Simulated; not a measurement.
Consider the silylene formation by 1,1-elimination: `CB(F)[SiH2]O` → `CBF` + `O[SiH]`.

Calculated with an electronic-structure code (gas phase, PBE0-D4/def2-TZVP geometries, no zero-point term in ΔE). CCSD(T)/CBS is the MP2 limit (def2-TZVPP, def2-QZVPP) plus CCSD(T) − MP2 in def2-TZVPP, frozen cores. This one scheme is used for every species. Functionals use def2-TZVPP. B3LYP here is the variant with VWN-RPA as its local correlation; programs differ in this. Each species was taken in one conformer, which may not be the lowest.

```tsv
level	ΔE (eV)
PBE-D4	1.59
r2SCAN-D4	1.72
PBE0	1.62
B3LYP	1.36
```

Q: What does CCSD(T)/CBS give? (Estimate.)

A: The calculation gave: +1.54 eV. The listed levels differ from it by 0.05, 0.18, 0.08, -0.18 eV.

Largest T1 diagnostic among the species: 0.016.

In def2-TZVPP, CCSD(T) changes the Hartree–Fock value by +0.09 eV (the triples alone add +0.02 eV) and MP2 changes it by +0.18 eV. From PBE to PBE0 (25 % exact exchange), in def2-TZVPP and without D4, ΔE moves by +0.11 eV. The D4 term adds +0.13 eV with B3LYP and +0.07 eV with PBE0; it sums over pairs of atoms, weighted by their polarisabilities, and B3LYP, whose exchange is more repulsive, gets the larger term.

CCSD(T)/CBS has its own doubt, a few kJ/mol and more with outer-core shells, so smaller differences from it don't rank the levels.

Wall times of runs on species here (4 to 11 atoms): PBE0-D4/def2-TZVPP single point (3 runs), 0.3 to 2.9 s each on 2 to 4 threads; MP2/def2-QZVPP single point, 28 s on 4 threads. They ran on AMD EPYC 7R13 or Arm Neoverse V2. The hosts were shared with other jobs. The program was a development build.
